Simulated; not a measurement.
Consider the substitution at a C–O bond: `FCOC(F)(F)F` + `FBS` → `FBSCF` + `OC(F)(F)F`.

Isolated molecules relaxed with PBE0-D4/def2-TZVP; ΔE leaves out vibrations. CCSD(T)/CBS is the MP2 limit (def2-TZVPP, def2-QZVPP) plus CCSD(T) − MP2 in def2-TZVPP, frozen cores. This one scheme is used for every species. DFT in def2-TZVPP. B3LYP here is the variant with VWN-RPA as its local correlation; programs differ in this. HSE06 is defined as in plane-wave codes. One conformer a species, not always the lowest.

`FCOC(F)(F)F`:

Cartesian coordinates in Å:
```
F -0.658 0.857 -1.707
C -0.499 1.024 -0.368
O -0.699 -0.188 0.298
C 0.379 -0.990 0.444
F 1.328 -0.413 1.190
F -0.019 -2.092 1.049
F 0.941 -1.313 -0.719
H 0.503 1.418 -0.182
H -1.277 1.696 -0.006
```

`FBS`:

Cartesian coordinates in Å:
```
F 1.073 0.553 -1.318
B 0.413 0.285 -0.204
S -0.971 -0.853 -0.302
H 0.751 0.799 0.819
H -1.267 -0.784 1.005
```

`FBSCF`:

Cartesian coordinates in Å:
```
F 1.147 -0.875 1.208
B 0.249 -1.488 0.456
S -0.849 -0.576 -0.627
C -0.300 1.127 -0.375
F 0.709 1.459 -1.238
H 0.146 -2.676 0.503
H -1.156 1.774 -0.574
H 0.055 1.255 0.647
```

`OC(F)(F)F`:

Cartesian coordinates in Å:
```
O -0.873 -0.636 -0.152
C 0.200 0.082 0.209
F 1.281 -0.217 -0.525
F 0.468 -0.173 1.475
F -0.001 1.400 0.071
H -1.075 -0.456 -1.077
```

```
             level  ΔE (kJ/mol)  difference from CCSD(T)/CBS
            PBE-D4        -14.9                         -3.8
           BLYP-D4        -12.1                         -1.0
         r2SCAN-D4         -9.5                          1.6
            B97M-V         -7.6                          3.5
           PBE0-D4        -12.3                         -1.2
          B3LYP-D4         -9.8                          1.3
        r2SCANh-D4         -9.3                          1.8
        r2SCAN0-D4         -8.7                          2.4
          HSE06-D4        -12.4                         -1.3
          BHLYP-D4         -5.8                          5.3
      CAM-B3LYP-D4         -5.1                          6.0
           ωB97X-V         -5.8                          5.3
           ωB97M-V         -8.3                          2.8
            B2PLYP         -8.7                          2.4
          PBE-QIDH         -9.9                          1.2
               PBE        -14.3                         -3.2
            revPBE        -15.7                         -4.6
              BLYP        -10.8                          0.3
            r2SCAN         -9.6                          1.5
           r2SCANh         -9.2                          1.9
           r2SCAN0         -8.7                          2.4
             HSE06        -12.0                         -0.9
             BHLYP         -4.4                          6.7
         CAM-B3LYP         -4.6                          6.5
           LC-ωPBE         -8.7                          2.4
RPA@PBE/def2-TZVPP         -1.5                          9.6
       HF/def2-SVP         16.2                         27.3
     CCSD/def2-SVP         10.6                         21.7
  CCSD(T)/def2-SVP         10.1                         21.2
     HF/def2-TZVPP          3.4                         14.5
    MP2/def2-TZVPP        -11.0                          0.1
SCS-MP2/def2-TZVPP         -7.6                          3.5
   CCSD/def2-TZVPP         -4.0                          7.1
CCSD(T)/def2-TZVPP         -5.5                          5.6
     HF/def2-QZVPP          3.2                         14.3
    MP2/def2-QZVPP        -14.3                         -3.2
SCS-MP2/def2-QZVPP        -10.9                          0.2
      HF/CBS(def2)          3.2                         14.3
     MP2/CBS(def2)        -16.7                         -5.6
    CCSD/CBS(def2)         -9.6                          1.5
       CCSD(T)/CBS        -11.1                            0
```

Largest T1 diagnostic among the species: 0.014.

From BLYP to BHLYP (50 % exact exchange), in def2-TZVPP and without D4, ΔE moves by +6.4 kJ/mol. At CCSD(T), def2-SVP lies +21.2 kJ/mol from the extrapolated value and def2-TZVPP +5.6 kJ/mol. Leaving LDA and LC-ωPBE aside and taking each functional with its dispersion term where it has one, the values, not all of them listed here, spread over 11.1 kJ/mol, from revPBE-D4 to CAM-B3LYP-D4. LDA lies +5.5 kJ/mol from PBE without D4.

CCSD(T)/CBS has its own doubt, a few kJ/mol and more with outer-core shells, so smaller differences from it don't rank the levels.

Wall-clock times of runs on species here (5 to 9 atoms): revPBE-D4/def2-TZVPP single point (4 runs), 0.55 to 2.6 s each on 2 to 4 threads; BHLYP-D4/def2-TZVPP single point (4 runs), 0.7 to 3.6 s each on 2 to 4 threads; r2SCAN0-D4/def2-TZVPP single point (4 runs), 1.1 to 8 s each on 2 to 4 threads; CCSD(T)/def2-SVP single point (4 runs), 0.35 to 11 s each on 2 to 4 threads; MP2/def2-QZVPP single point (3 runs), 11 to 23 s each on 2 to 4 threads; CCSD(T)/def2-QZVPP single point, 3.1 min on 2 threads. The processor was Arm Neoverse V1 (where recorded). Some hosts were shared, and the program was a development build.
